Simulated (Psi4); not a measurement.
Input for Psi4:
```
memory 2 GB

molecule mol {
0 2
C    -0.000000   -0.000000   -0.159079
H     0.000000    0.000000    0.954475
}

set {
  basis 3-21g
  reference uhf
  stability_analysis follow
  scf_type pk
}

energy('scf')
print_variables()
```

Task: What does this run give for the dipole moment, number of basis functions, <S^2>, nuclear repulsion energy, total energy?

Result: 
| Property | Result |
|---|---|
| dipole moment | 1.65 D |
| number of basis functions | 11 |
| <S^2> | 0.753 |
| nuclear repulsion energy | 2.8513 Eh |
| total energy | -38.0519 Eh |

These values belong to the state on which the SCF converged, which isn't shown to be the lowest.
